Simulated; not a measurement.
`O[Si@H](F)[Si@H](O)F` + `CN([SiH2]Cl)[SiH2]Cl` → `CN([SiH2]Cl)[SiH](O)F` + `O[SiH](F)[SiH2]Cl`  (redistribution)

Program: an electronic-structure code. Geometries: PBE0-D4/def2-TZVP. ΔE: electronic, gas phase. CBS: MP2 limit from def2 TZ/QZ plus the TZ coupled-cluster correction, frozen cores. DFT in def2-TZVPP. B3LYP here is the variant with VWN-RPA as its local correlation; programs differ in this. One conformer a species, not always the lowest.

`O[Si@H](F)[Si@H](O)F`:

Cartesian coordinates in Å:
```
O 1.198 -1.602 -0.465
Si 0.533 -0.813 0.809
F -0.437 -1.789 1.630
Si -0.770 1.003 0.037
O -0.623 1.140 -1.590
F -0.233 2.326 0.763
H 0.626 -1.864 -1.189
H 1.672 -0.467 1.687
H -2.225 0.910 0.288
H 0.258 1.155 -1.969
```

`CN([SiH2]Cl)[SiH2]Cl`:

Cartesian coordinates in Å:
```
C 1.321 0.218 -0.706
N 0.021 0.031 -0.052
Si -0.992 -1.231 -0.614
Cl -0.282 -3.090 -0.070
Si -0.335 1.017 1.306
Cl -0.580 2.981 0.734
H 1.560 1.280 -0.793
H 1.302 -0.193 -1.719
H 2.125 -0.278 -0.155
H -2.332 -1.070 -0.016
H -1.007 -1.233 -2.094
H 0.794 1.027 2.264
H -1.594 0.543 1.916
```

`CN([SiH2]Cl)[SiH](O)F`:

Cartesian coordinates in Å:
```
C -1.221 1.153 -0.536
N -0.130 0.313 -0.034
Si -0.024 -0.025 1.644
Cl -0.695 -1.945 2.060
Si 0.946 -0.406 -1.158
O 1.725 -1.643 -0.443
F 2.096 0.592 -1.612
H -0.979 2.217 -0.464
H -1.424 0.926 -1.586
H -2.145 0.974 0.018
H 1.366 0.021 2.136
H -0.920 0.904 2.367
H 0.203 -0.760 -2.384
H 1.203 -2.322 -0.008
```

`O[SiH](F)[SiH2]Cl`:

Cartesian coordinates in Å:
```
O -1.352 -1.237 0.766
Si -0.490 -0.825 -0.556
F 0.596 -1.944 -0.910
Si 0.687 1.156 -0.084
Cl 1.131 1.010 1.938
H -0.950 -1.076 1.624
H -1.445 -0.768 -1.684
H 1.963 1.310 -0.823
H -0.141 2.373 -0.272
```

(1) Is it downhill or uphill in electronic energy at CCSD(T)/CBS, and by how much? (Estimate.)

(2) What do these levels give: PBE-D4, r2SCAN-D4, B3LYP-D4, ωB97X-V, ωB97M-V, PBE, HF/def2-TZVPP, MP2/def2-TZVPP, SCS-MP2/def2-TZVPP, CCSD(T)/def2-TZVPP, HF/def2-QZVPP, CCSD/CBS(def2)? (An estimate is asked.)

Largest T1 diagnostic among the species: 0.013.

Results:

(1) The calculation gave: Downhill: ΔE = -24.8 kJ/mol.

(2) The calculation gave: PBE-D4 -23.2, r2SCAN-D4 -27.4, B3LYP-D4 -23.0, ωB97X-V -23.8, ωB97M-V -25.8, PBE -21.6, HF/def2-TZVPP -22.7, MP2/def2-TZVPP -22.5, SCS-MP2/def2-TZVPP -21.0, CCSD(T)/def2-TZVPP -24.7, HF/def2-QZVPP -22.6, CCSD/CBS(def2) -24.6 kJ/mol.

Wall times of runs on species here (9 to 14 atoms): PBE-D4/def2-TZVPP single point (4 runs), 2.1 to 6 s each on 2 to 4 threads, plus one NVIDIA H100 GPU for 2 of the runs; B3LYP-D4/def2-TZVPP single point (4 runs), 3.7 to 8.5 s each on 2 to 4 threads, plus one NVIDIA H100 GPU for 2 of the runs; MP2/def2-QZVPP single point (4 runs), 4.7 to 28 s each on 2 to 4 threads, plus one NVIDIA H100 GPU for 2 of the runs; PBE0-D4/def2-TZVP vibrational analysis (2 runs), 95 s to 3.2 min each on 4 threads. The processor was AMD EPYC 7R13 (where recorded). Some hosts and some GPUs were shared, and the program was a development build.
